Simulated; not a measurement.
Reactions of C2H7AlSe, SMILES `C[CH2][AlH][SeH]`.

Calculated with an electronic-structure code (gas phase, PBE0-D4/def2-TZVP geometries, no zero-point term in ΔE). CCSD(T)/CBS adds triple-zeta CCSD(T) − MP2 to the extrapolated MP2 energy (def2 sets, frozen cores). This one scheme is used for every species. DFT in def2-TZVPP. Elements past krypton have def2 core potentials. For In, Mg, Se, Te outer-core shells are correlated without core-valence functions, which leaves a few kJ/mol of doubt a bond. Scalar relativity is left out up to krypton. Each species was taken in one conformer, which may not be the lowest.

```tsv
reaction	MP2/CBS(def2) (kJ/mol)	r2SCAN-D4 (kJ/mol)	PBE0-D4 (kJ/mol)	CCSD(T)/CBS(def2) (kJ/mol)
`C[CH2][AlH][SeH]` + `FC1C=N1` → `FC1([SeH])C=N1` + `C[CH2][AlH2]`	192	189	189	191
`C[CH2][AlH][SeH]` + `C[O][Mg][OH]` → `C[O][AlH][SeH]` + `C[CH2][Mg][OH]`	4	4	2	1
`C[CH2][AlH][SeH]` + `C[SeH]` → `CC[Se]C` + `[AlH2][SeH]`	26	32	31	28
`C[CH2][AlH][SeH]` + `C=[N][InH2]` → `C=[N][AlH][CH2]C` + `[SeH][InH2]`	-70	-79	-76	-71
`C[CH2][AlH][SeH]` + `NB(O)O` → `[NH2][AlH][SeH]` + `CCB(O)O`	-17	-16	-11	-17
`C[CH2][AlH][SeH]` + `N[SiH2]OBF` → `N[SiH2][AlH][SeH]` + `CCOBF`	202	179	166	187
`C[CH2][AlH][SeH]` + `CC(Cl)CCl` → `Cl[CH2][AlH][SeH]` + `CCC(C)Cl`	-3	-2	-2	-4
`C[CH2][AlH][SeH]` + `[NH2][Al]([F])[NH][SiH3]` → `[SiH3][NH][AlH][SeH]` + `C[CH2][Al]([NH2])[F]`	-5	-5	-5	-5
`C[CH2][AlH][SeH]` + `F[SiH](F)F` → `F[Si](F)(F)[SeH]` + `C[CH2][AlH2]`	90	83	82	87
`C[CH2][AlH][SeH]` + H₂Te → `C[CH2][AlH][TeH]` + H₂Se	-2	3	1	1
```

Largest T1 diagnostic: 0.015, for `C=[N][InH2]`.

Wall times of runs on species here (3 to 14 atoms): PBE0-D4/def2-TZVPP single point (30 runs), 0.25 to 4.2 s each on 2 to 4 threads; CCSD(T)/def2-TZVPP single point (30 runs), 0.75 s to 4.3 min each on 2 to 4 threads, plus one NVIDIA H100 GPU for 2 of the runs. They ran on various AMD EPYC, Arm Neoverse and Intel Xeon processors (where recorded). Some hosts and some GPUs were shared, so the times are rough. The program was a development build.
